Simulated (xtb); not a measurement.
The aim was a calculation of O, triplet with GFN2-xTB (xtb).

xtb was given this input:
```
$ xtb mol.xyz --gfn 2 --chrg 0 --uhf 2 --json

# file mol.xyz
1
O     0.00000000    0.00000000    0.00000000
```

It wrote (shortened):

```
########################################################################
[ERROR] Program stopped due to fatal error
-2- reading geometry input 'mol.xyz' failed
-1- Error: Atom number missmatch in xyz file
 --> mol.xyz:1:1
  |
1 | 1
  | ^ found 0 atoms in input
  |
########################################################################
```

Question: Diagnose this run.

Answer: The XYZ file lacks its comment line. The program stops before any SCF cycle: `-1- Error: Atom number missmatch in xyz file`. Mend: add the second line.
```diff
 1
+
```
The mended run converges to -3.76761 Eh.
